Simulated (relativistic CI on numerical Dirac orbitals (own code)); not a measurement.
## Electric-dipole transitions in Cm⁵⁸⁺

Method of calculation: Dirac-Coulomb-Breit CI, orbitals from a KLI potential per configuration, model QED, unscaled Slater integrals (own radial code, finite nucleus).

Configuration list (outside the closed core [Ar] 3d10): 4s2 4p6 4d2, 4s2 4p6 4d 4f, 4s2 4p5 4d3, 4s2 4p5 4d2 4f, 4s 4p6 4d3, 4s 4p6 4d2 4f, 4s2 4p6 4f 5s, 4s2 4p6 4d 5s, 4s2 4p6 4d 5p, 4s2 4p6 4d 5d, 4s2 4p5 4d2 5s, 4s2 4p6 4d 5f, 4s2 4p6 4d 5g, 4s2 4p6 5s 5p, 4s 4p6 4d2 5s, 4s2 4p6 4d 6s, 4s2 4p6 4d 6d, 4s2 4p6 4d 6g, 4s2 4p6 4f2, 4s2 4p5 4f3, 4s 4p6 4f3, 4p6 4d4, 4p5 4d5, 4p5 4d4 4f, 4s2 4p6 4f 5p, 4s2 4p5 4f2 5p, 4s 4p6 4f2 5p, 4s2 4p6 5s2, 4s2 4p5 4f 5s2, 4s 4p6 4f 5s2, 4s2 4p6 5p2, 4s2 4p5 4f 5p2, 4s 4p6 4f 5p2, 4p6 4d3 5s, 4p5 4d4 5s, 4p5 4d3 4f 5s, 4s 4p6 4d 5s2, 4s 4p5 4d 4f 5s2, 4p6 4d 4f 5s2. Double excitations out of closed p, d and f shells are left out; levels of such configurations are missing from the list, as are those of other unlisted configurations, and high levels can miss mixing partners. These lack a partner that the ground configuration has and come out too high: 4s2 4p5 4d2 5s, 4s 4p6 4d2 5s.

| λ vac (nm) | Lower | Upper | A (s⁻¹) | log gf | S velocity/length |
| --- | --- | --- | --- | --- | --- |
| 1.8695 | 4s2 4p6 4d2 3F_2 [1] | 4s2 4p5 4d3 3D°_1 [150] | 1.49e+13 | 0.37 | 0.87 |
| 1.8751 | 4s2 4p6 4d2 3F_3 [3] | 4s2 4p5 4d3 1G°_4 [304] | 3.81e+12 | 0.26 | 0.86 |
| 1.8872 | 4s2 4p6 4d2 3P_2 [4] | 4s2 4p5 4d3 3S°_1 [311] | 1.34e+13 | 0.33 | 0.85 |
| 1.8879 | 4s2 4p6 4d2 3P_2 [4] | 4s2 4p5 4d3 1F°_3 [310] | 3.88e+12 | 0.16 | 0.82 |
| 1.8943 | 4s2 4p6 4d2 3F_3 [3] | 4s2 4p5 4d3 3F°_3 [292] | 4.68e+12 | 0.25 | 0.88 |
| 1.8948 | 4s2 4p6 4d2 1G_4 [6] | 4s2 4p5 4d3 1F°_3 [310] | 1.02e+13 | 0.59 | 0.90 |
| 1.8978 | 4s2 4p6 4d2 3P_1 [5] | 4s2 4p5 4d3 3D°_2 [305] | 9.81e+12 | 0.42 | 0.85 |
| 1.8985 | 4s2 4p6 4d2 1G_4 [6] | 4s2 4p5 4d3 1G°_4 [304] | 1.44e+13 | 0.85 | 0.83 |
| 1.9086 | 4s2 4p6 4d2 3F_3 [3] | 4s2 4p5 4d3 3D°_2 [281] | 8.55e+12 | 0.37 | 0.90 |
| 1.9112 | 4s2 4p6 4d2 3P_2 [4] | 4s2 4p5 4d3 3F°_3 [292] | 4.29e+12 | 0.22 | 0.88 |
| 1.9488 | 4s2 4p6 4d2 3F_2 [1] | 4s2 4p5 4d3 3F°_2 [133] | 9.28e+12 | 0.42 | 0.87 |
| 1.9751 | 4s2 4p6 4d2 3F_3 [3] | 4s2 4p5 4d3 3H°_4 [219] | 2.75e+12 | 0.16 | 0.85 |
| 1.9973 | 4s2 4p6 4d2 1G_4 [6] | 4s2 4p5 4d3 3I°_5 [223] | 3.12e+12 | 0.31 | 0.85 |
| 3.1098 | 4s2 4p6 4d2 3F_2 [1] | 4s2 4p6 4d 4f 3G°_3 [51] | 5.61e+12 | 0.76 | 0.87 |
| 3.1622 | 4s2 4p6 4d2 3F_3 [3] | 4s2 4p6 4d 4f 3D°_3 [84] | 1.80e+12 | 0.28 | 0.84 |
| 3.1680 | 4s2 4p6 4d2 3P_0 [2] | 4s2 4p5 4d3 3D°_1 [59] | 2.88e+12 | 0.11 | 0.86 |
| 3.1713 | 4s2 4p6 4d2 3F_3 [3] | 4s2 4p6 4d 4f 3G°_4 [83] | 2.64e+12 | 0.55 | 0.88 |
| 3.1876 | 4s2 4p6 4d2 3P_2 [4] | 4s2 4p6 4d 4f 3D°_2 [87] | 2.96e+12 | 0.35 | 0.85 |
| 3.2095 | 4s2 4p6 4d2 3P_2 [4] | 4s2 4p6 4d 4f 3D°_3 [84] | 1.78e+12 | 0.29 | 0.86 |
| 3.2223 | 4s2 4p6 4d2 1G_4 [6] | 4s2 4p6 4d 4f 1H°_5 [86] | 2.96e+12 | 0.70 | 0.92 |
| 3.2390 | 4s2 4p6 4d2 1G_4 [6] | 4s2 4p6 4d 4f 3G°_4 [83] | 2.01e+12 | 0.45 | 0.79 |
| 3.2693 | 4s2 4p6 4d2 3F_2 [1] | 4s2 4p6 4d 4f 3F°_2 [37] | 3.04e+12 | 0.39 | 0.85 |
| 3.2811 | 4s2 4p5 4d3 3H°_6 [23] | 4s2 4p5 4d2 4f 3I_7 [210] | 1.72e+12 | 0.62 | 0.91 |
| 3.2828 | 4s2 4p5 4d3 3F°_3 [13] | 4s2 4p5 4d2 4f 3G_4 [126] | 2.11e+12 | 0.49 | 0.96 |
| 3.4336 | 4s2 4p6 4d2 3F_4 [7] | 4s2 4p5 4d3 3D°_3 [99] | 2.29e+12 | 0.45 | 0.80 |
| 3.4496 | 4s2 4p6 4d2 1G_4 [6] | 4s2 4p5 4d3 1F°_3 [77] | 2.65e+12 | 0.52 | 0.84 |
| 3.4765 | 4s2 4p6 4d2 3F_4 [7] | 4s2 4p5 4d3 3F°_4 [98] | 3.23e+12 | 0.72 | 0.77 |
| 3.5555 | 4s2 4p6 4d2 1D_2 [8] | 4s2 4p5 4d3 3P°_2 [97] | 2.37e+12 | 0.35 | 0.84 |
| 3.5679 | 4s2 4p6 4d2 1G_4 [6] | 4s2 4p5 4d3 3F°_4 [74] | 1.54e+12 | 0.42 | 0.69 |
| 3.6353 | 4s2 4p6 4d2 3F_4 [7] | 4s2 4p6 4d 4f 3G°_5 [95] | 1.98e+12 | 0.64 | 0.91 |

Terms are leading LS components. Brackets give the number of a level in order of energy, since labels repeat. The list gives strong lines, with weight on those to low levels, among the lowest 400 of 7480 levels, so that lines to higher ones, which can be the strongest, are missing. Levels whose partners in the same complex of configurations lie outside the list can be far off, and so can their lines. Rates are taken at the computed energies, electric ones in the length gauge. A velocity-to-length ratio far from 1 marks an uncertain rate.

At this charge energies of transitions that change n are usually good to better than 1 %, and those within a shell (Δn = 0) to a few per cent.

LS names give the leading component of a level, which can be under half, so a name can repeat, a term be missing and a line seem to break the LS rules.

Time and hardware: the calculation behind this took 23 s of wall time on one thread of Arm Neoverse N1. The host was shared, so the time is rough.
